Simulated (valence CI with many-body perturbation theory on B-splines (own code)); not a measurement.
**Energy levels of Pu⁴⁴⁺**

Calculated by relativistic CI+MBPT: four valence electrons over a frozen Dirac-Fock core [Kr] 4d10, a basis of 8 s, 8 p, 9 d, 9 f, 6 g, 3 h, 2 i functions for each j, with the one-electron correlation potential Σ1, the two-electron term Σ2, the three-electron term Σ3, Breit, model QED; selected CI, second order for the rest, scaled by the run's own slope (own B-spline code, finite nucleus).

No measured spectrum was set against this ion. As an estimate, large intervals hold to a few tenths of a per cent, small ones and those within an open d or f shell to about a per cent. Core correlation moves these levels by up to 8900 cm⁻¹, and in measured spectra 5 to 20 % of such shifts remained as error; rates that hang on mixing are uncertain with them. Only levels of the ground parity were solved; by the run's estimate the other parity begins above the list, which can be wrong where configurations are misplaced.

Levels 46 to 68 of 68, with energies above the lowest level, (4f5/2^4) J=4. "Leading %" is the weight of the configuration and term that name the level; weights of strongly mixed levels are sums over their largest components and can fall short, so below about 35 % the name and the second component can differ from the true leading terms, or belong to a minority configuration. In the jj column 3d3/2^4 stands for four electrons in 3d with j = 3/2.

```
No.  Configuration  Term  J  E (cm⁻¹)  Leading %  Second component              Leading jj
 46            4f⁴    ³H  5    353150         33       19 % 4f⁴ ³I  4f5/2^2 4f7/2^2 (72 %)
 47            4f⁴    ³G  3    357220         40       31 % 4f⁴ ³F  4f5/2^2 4f7/2^2 (85 %)
 48            4f⁴    ³G  4    357350         54       18 % 4f⁴ ³H  4f5/2^2 4f7/2^2 (88 %)
 49            4f⁴    ⁵D  2    361280         34       31 % 4f⁴ ³F  4f5/2^2 4f7/2^2 (84 %)
 50            4f⁴    ⁵D  3    365340         32       29 % 4f⁴ ³F  4f5/2^2 4f7/2^2 (79 %)
 51            4f⁴    ³K  7    367820         56       29 % 4f⁴ ⁵I    4f5/2 4f7/2^3 (83 %)
 52            4f⁴    ¹L  8    370350         44       43 % 4f⁴ ³K  4f5/2^2 4f7/2^2 (89 %)
 53            4f⁴    ⁵D  0    373680         54       24 % 4f⁴ ¹S  4f5/2^2 4f7/2^2 (91 %)
 54            4f⁴    ³K  7    380910         58       34 % 4f⁴ ³I  4f5/2^2 4f7/2^2 (89 %)
 55            4f⁴    ⁵I  8    382640         38       30 % 4f⁴ ¹L    4f5/2 4f7/2^3 (78 %)
 56            4f⁴    ³F  3    396300         42       25 % 4f⁴ ³D  4f5/2^2 4f7/2^2 (77 %)
 57            4f⁴    ³H  5    396720         46       30 % 4f⁴ ³G  4f5/2^2 4f7/2^2 (75 %)
 58            4f⁴    ¹I  6    399110         36       29 % 4f⁴ ³I  4f5/2^2 4f7/2^2 (81 %)
 59            4f⁴    ³G  4    402080         34       22 % 4f⁴ ¹G  4f5/2^2 4f7/2^2 (73 %)
 60            4f⁴    ³P  2    410680         44       18 % 4f⁴ ³F  4f5/2^2 4f7/2^2 (51 %)
 61            4f⁴    ³P  1    412090         46       41 % 4f⁴ ³D    4f5/2 4f7/2^3 (59 %)
 62            4f⁴    ³G  4    412490         47       21 % 4f⁴ ³H    4f5/2 4f7/2^3 (69 %)
 63            4f⁴    ³L  9    416440         71       29 % 4f⁴ ³M   4f5/2 4f7/2^3 (100 %)
 64            4f⁴    ³F  2    418980         41       25 % 4f⁴ ³P    4f5/2 4f7/2^3 (59 %)
 65            4f⁴    ³I  5    421910         29       17 % 4f⁴ ⁵F    4f5/2 4f7/2^3 (88 %)
 66            4f⁴    ³H  6    422890         51       27 % 4f⁴ ³I    4f5/2 4f7/2^3 (77 %)
 67            4f⁴    ³F  3    423730         42       36 % 4f⁴ ³D    4f5/2 4f7/2^3 (90 %)
 68            4f⁴    ³D  1    424810         44       38 % 4f⁴ ³P    4f5/2 4f7/2^3 (52 %)
```

Where two levels of one J and parity lie close, their mixing, g and order are uncertain.

The run behind this took 3.6 min of wall time on one thread of Intel Xeon at 2.3 GHz. The host was shared with other jobs.
